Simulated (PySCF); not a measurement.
Correlation energy of Ac⁶⁷⁺ (actinium, charge +67)

Starting occupation: [Ar] 3d4, 3d3/2 with m_j = -3/2, -1/2, +1/2, +3/2. Computed with PySCF 2.14 in an even-tempered Gaussian basis (15 s from 23 bohr⁻², ratio 2.8; 13 p from 30 bohr⁻², ratio 2.8; 8 d from 30 bohr⁻², ratio 2.8; 3 f from 98 bohr⁻², ratio 3), with X2C-1e with screened-nucleus spin-orbit coupling, Gaussian nucleus. Frozen: [Ne]; 12 electrons correlated; the 72 highest virtual spinors left out.

MP2 pair energies summed by pair of shells (mhartree):

| pair | energy | share (%) |
| --- | --- | --- |
| 3p3/2-3p3/2 | -176.75 | 32.7 |
| 3d3/2-3p3/2 | -124.17 | 23.0 |
| 3d3/2-3d3/2 | -82.27 | 15.2 |
| 3p1/2-3p3/2 | -34.15 | 6.3 |
| 3d3/2-3s1/2 | -30.98 | 5.7 |
| 3p3/2-3s1/2 | -30.92 | 5.7 |
| 3d3/2-3p1/2 | -26.54 | 4.9 |
| 3p1/2-3s1/2 | -13.97 | 2.6 |
| 3s1/2-3s1/2 | -11.21 | 2.1 |
| 3p1/2-3p1/2 | -9.88 | 1.8 |

Total MP2 correlation energy: -540.83 mhartree.

At this charge the one-electron X2C treatment keeps the bare 1/r₁₂, with no two-electron picture change or Breit term. The effect here is smaller than on the frozen 1s shell.

Cost: the PySCF run behind this took 1.6 s of wall time on one thread of Arm Neoverse N1. The host was shared with other jobs, which can slow a run. Work shared with other runs, such as the integrals, isn't counted.
